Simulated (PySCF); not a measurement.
**Structure from 2D NMR**

Compound of formula C₇H₁₀O₂Si. Correlations simulated from computed shifts and the bond graph:

HSQC (one-bond C–H):
```
  δH     δC
7.54  139.7
7.07  126.5
6.93  122.7
3.63   48.3
```

COSY cross peaks (H two or three bonds apart, from the bond graph; peaks can be absent where the dihedral angle is near 90°):
```
  δH    δH
7.54  7.07
7.54  6.93
```

HMBC (two and three bonds, from the bond graph):
```
  δH                          δC
7.54  162.8, 139.7, 126.5, 122.7
7.07                139.7, 122.7
6.93  162.8, 139.7, 126.5, 122.7
4.44                 162.8, 48.3
```

Carbons without hydrogens: δ 162.8.

PySCF 2.14 calculation with NMR shieldings at HF/pcSseg-1/GIAO and PBE0-D3(BJ)/def2-SVP structure; no relativistic terms, equivalent nuclei averaged, one computed conformer, isolated molecule.

Shifts are taken against calculated references (same method and geometry level): ¹H (31.69 ppm) and ¹³C (190.85 ppm) vs TMS.

Exchangeable hydrogens are left out of these lists.

Question: Which molecule is this?

Answer: `CO[SiH2]Oc1ccccc1`.

Structure with atom numbers: `[CH3:1][O:2][SiH2:3][O:4][c:5]1[cH:6][cH:7][cH:8][cH:9][cH:10]1`. Each H is labelled by its parent atom.

1. δC 162.8 is C5, an aromatic carbon bearing oxygen.
2. δC 139.7 is C7/C9, an aromatic CH (δH 7.54).
3. δC 126.5 is C8, an aromatic CH (δH 7.07).
4. δC 122.7 is C6/C10, an aromatic CH (δH 6.93).
5. δC 48.3 is C1, a methyl carbon bonded to O (δH 3.63).
6. HMBC from δH 7.54 reaches the proton-free carbon C5.
7. HMBC from δH 6.93 reaches the proton-free carbon C5.
8. HMBC from δH 4.44 reaches the proton-free carbon C5.
9. COSY links 7.54–7.07, 7.54–6.93.

This is the structure that produced the data.

Shifts are as computed. Against solution values, carbons near 30 ppm lie about -0 ppm off and those near 130 ppm about +7 ppm. Of 1211 compounds with measured shifts, 218 miss one by over three times the rms of a fit or turn the order of signals round; such compounds aren't used in these exercises.

Run time: the HF/pcSseg-1 NMR shielding run behind this (20 atoms in its input) needed 17 s of wall time on one thread of Intel Xeon 6975P-C, with a peak memory of 1.2 GiB. The host was shared with other jobs, which can slow a run.
